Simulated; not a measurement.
One change: `N=C([SiH3])[TeH]` becomes `N=C(N)[SiH3]`.

PBE0-D4/def2-TZVP geometries, multiplicity 1. Each molecule was computed in one conformer, which needn't be the lowest.

Elements past krypton have def2 core potentials.

```tsv
property	`N=C([SiH3])[TeH]`
HOMO energy (ωB97M-V/def2-TZVPP) / eV	-8.54
size of the dipole moment (ωB97M-V/def2-TZVPP) / D	1.95
size of the dipole moment (B3LYP/def2-TZVPP) / D	1.85
HOMO–LUMO gap (B3LYP/def2-TZVPP) / eV	4.95
HOMO energy (B3LYP/def2-TZVPP) / eV	-6.28
HOMO energy (PBE/def2-TZVPP) / eV	-5.51
```

**Question.** Give the same properties after the change, and the shifts. (Best estimate.)

**Answer.** The program gave:
| property | `N=C(N)[SiH3]` | shift |
| --- | --- | --- |
| HOMO energy (ωB97M-V/def2-TZVPP) / eV | -9.44 | -0.90 |
| size of the dipole moment (ωB97M-V/def2-TZVPP) / D | 3.26 | 1.31 |
| size of the dipole moment (B3LYP/def2-TZVPP) / D | 3.26 | 1.41 |
| HOMO–LUMO gap (B3LYP/def2-TZVPP) / eV | 6.72 | 1.77 |
| HOMO energy (B3LYP/def2-TZVPP) / eV | -6.94 | -0.66 |
| HOMO energy (PBE/def2-TZVPP) / eV | -5.88 | -0.37 |

With PBE0 the HOMO falls by 0.67 eV and the LUMO rises by 1.13 eV, so the gap widens by about 1.80 eV. PBE moves the HOMO by -0.37 eV and ωB97M-V by -0.90 eV. Dipoles are sizes alone; their direction can turn.

B3LYP here is the variant with VWN-RPA as its local correlation; programs differ in this.

Spin–orbit coupling is left out; it splits and shifts lone-pair levels of the heavy atoms by tenths of an eV.

Positive LUMOs are unbound, so they and the gaps depend on the basis.

Wall-clock times of runs on species here (9 to 10 atoms): PBE0-D4/def2-TZVPP single point (2 runs), 2.8 to 6 s each on 2 to 4 threads; B97M-V/def2-TZVPP single point, 16 s on 2 threads; PBE0-D4/def2-TZVP relaxation (2 runs), 38 to 66 s each on 2 to 4 threads; PBE0-D4/def2-TZVP vibrational analysis, 4.4 min on 2 threads. They ran on Arm Neoverse N1 or Arm Neoverse V1. The hosts were shared, so the times are rough. The program was a development build.
